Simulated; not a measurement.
The numbers below are computed, except where a source is named.
All-electron atom: Ac0.5+ in [Rn] 5f0.5 6d1 7s1 (fractional occupations, a model configuration).

Code: a radial shooting solver on a logarithmic mesh with Libxc functionals. Model: scalar-relativistic Kohn-Sham, PBE, spin-unpolarised, spherical densities, finite nucleus; Fermi nuclear charge, rms radius 5.6697 fm.

Energy parts (Ry):
part                        energy
total                  -51382.6140
kinetic                 59580.4701
electron-nucleus      -129338.2555
Hartree                 19264.5004
exchange-correlation     -889.3289

Orbitals (lengths in bohr, moments of r in powers of bohr; <r^-3> diverges for s and p1/2):
orbital  occ.  eigenvalue (Ry)      <r^2>  <r^-3>      <r>
1s          2        -7863.653  0.0002873       -  0.01433
2s          2        -1451.920   0.004311       -  0.06021
2p          6        -1220.036   0.003791   41300  0.05562
3s          2        -362.1201    0.02761       -   0.1553
3p          6        -297.1403    0.02926    9889   0.1588
3d         10        -237.6834    0.02431    1131   0.1442
4s          2        -90.00958     0.1287       -   0.3378
4p          6        -68.74395     0.1492    2550   0.3625
4d         10        -46.30118     0.1639   263.8   0.3773
4f         14        -22.15609     0.1688   57.68   0.3787
5s          2        -19.33817     0.5704       -   0.7145
5p          6        -12.92378     0.7271   570.3   0.8049
5d         10         -5.94636      1.053   46.40   0.9619
6s          2         -3.07079      2.894       -    1.609
6p          6         -1.59292      4.478   85.99    1.994
7s          1         -0.42955      20.55       -    4.275
6d          1         -0.30627      14.58   2.825    3.513
5f        0.5         -0.10333      8.742   2.530    2.410

The highest occupied level is 5f at -1.406 eV. Summed over all electrons, <r^2> = 93.84 bohr^2, which gives a Langevin (diamagnetic) susceptibility term of -74.3 x 10^-6 cm^3/mol.

Time and hardware: the calculation behind this took 0.19 s (wall time) on one thread (processor not recorded).
